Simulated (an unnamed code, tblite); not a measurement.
Cost and result up the ladder for Ti(OH)(NMe2)3 (C₆H₁₉N₃OTi) (30 atoms). The state is a singlet with charge 0. Geometry: PBE-D4/def2-SVP.

```
atom   x (Å)   y (Å)   z (Å)
 Ti1  -0.491  -0.481   0.267
  O2  -1.717  -1.706   0.862
  H3  -2.435  -2.177   0.407
  N4   1.292  -1.174   0.305
  C5   1.647  -2.140   1.324
  C6   2.367  -0.856  -0.604
  H7   2.012  -3.101   0.884
  H8   0.767  -2.382   1.956
  H9   2.458  -1.765   1.997
 H10   2.021  -0.142  -1.378
 H11   3.240  -0.392  -0.079
 H12   2.762  -1.764  -1.126
 N13  -0.534   1.115   1.307
 C14  -1.802   1.553   1.854
 C15   0.590   1.936   1.695
 H16  -1.777   1.620   2.970
 H17  -2.608   0.839   1.584
 H18  -2.098   2.563   1.475
 H19   1.530   1.527   1.277
 H20   0.482   2.989   1.334
 H21   0.706   1.991   2.806
 N22  -0.801   0.091  -1.523
 C23  -0.866  -0.986  -2.489
 C24  -0.987   1.406  -2.085
 H25  -1.853  -1.031  -3.013
 H26  -0.711  -1.969  -1.990
 H27  -0.080  -0.895  -3.280
 H28  -0.932   2.172  -1.287
 H29  -0.206   1.649  -2.850
 H30  -1.975   1.512  -2.599
```

The unnamed code on 2 threads of AMD EPYC 7R13 on a shared host and a share (18 GiB) of an NVIDIA H100 80GB HBM3; xTB runs through tblite. Times are rough, summed over both states, and most runs start from the orbitals of an earlier one. PBE0-D4/def2-TZVP serves as the yardstick here, not as an exact answer. The other state is a doublet.

The xTB rows come from tblite. Single mean-field runs in def2-TZVP are fitted with def2-universal-jkfit.

Raw xTB energies of ions are shifted by several eV.

| level | functions | wall time | vertical IE (eV) | difference from PBE0-D4/def2-TZVP (eV) |
| --- | --- | --- | --- | --- |
| GFN2-xTB | 68 | – | 10.91 | 3.63 |
| GFN1-xTB | 87 | – | 12.22 | 4.94 |
| PBE-D4/def2-TZVP | 469 | 11 s | 6.93 | -0.35 |
| revPBE-D4/def2-TZVP (with forces) | 469 | 11 s | 6.97 | -0.31 |
| PBE0-D4/def2-TZVP | 469 | 15 s | 7.28 | 0.00 |
